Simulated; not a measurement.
Input (RPA@PBE/def2-QZVPP):
A basis named .json is the Basis Set Exchange file of that set.

Input:
```yaml
crystal:
  periodic: [false, false, false]
  atoms:
    - {symbol: Sn, position_ang: [0.00378520, -0.00760864, 0.66407584]}
    - {symbol: Cl, position_ang: [1.25285879, 1.47717469, -0.96695857]}
    - {symbol: Cl, position_ang: [-1.26399173, -1.45479634, -0.98620567]}
basis:
  gaussian:
    orbitals: def2-QZVPP.json
hamiltonian:
  xc: pbe
total_charge: -1
magnetization: {spin_polarized: true, initial_magnetization: 1}
correlation: {method: rpa, electrons: outside_noble_gas}
```

End of the output:

```
integrals: 0.54 GiB planned
1354 factors; integrals over basis functions are off by at most 7.2e-4 eV
mean field: 1.07 GiB planned
mean field evaluation 1: about -30872.2988 eV, gradient 1.3e1 eV
mean field evaluation 2: about -30872.2955 eV, gradient 1.3e1 eV
mean field evaluation 4: about -30872.8832 eV, gradient 2.5e0 eV
mean field evaluation 8: about -30872.9043 eV, gradient 6.8e-2 eV
mean field evaluation 16: about -30872.9044 eV, gradient 3.5e-5 eV
mean field -30872.90437395 eV, -1134.5583093365 hartree, gradient 2.5e-6 eV, S^2 0.752669; 0 other end points of the search recorded, 0 dependent functions left out
19 core orbitals not correlated
reference -30817.56784819 eV, -1132.5247295233 hartree; 10, 9 occupied and 193, 194 virtual orbitals, 1354 factors
Total energy: -30841.15676734 eV, -1133.3916063127 hartree
```
